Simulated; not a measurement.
Bonds to the group Y in Y-Sb(OH)2. All species are isolated molecules in the gas phase. Each species was relaxed from one start; no search for lower structures was made at this level. In the def2 sets, heavy atoms carry core potentials. Strings in code marks are SMILES.

Method: the program with PBE0-D3(BJ)/def2-TZVP // B3LYP-D3(BJ)/def2-SVP.

A: Y = trifluoromethyl (`[OH][Sb]([OH])[C](F)(F)F` (H–O–Sb–O torsion 53°, O–Sb–O–H torsion 98°))
B: Y = phenyl (`[c]1(ccccc1)[Sb]([OH])[OH]`)
C: Y = n-butyl (`CCC[CH2][Sb]([OH])[OH]`)
D: Y = allyl
E: Y = isopropyl (`C[CH](C)[Sb]([OH])[OH]`)
F: Y = vinyl (`C=[CH][Sb]([OH])[OH]`)

A design calls for the highest HOMO–LUMO gap in this set. Which member fits?

A (6.65 eV); next is F (6.35 eV).
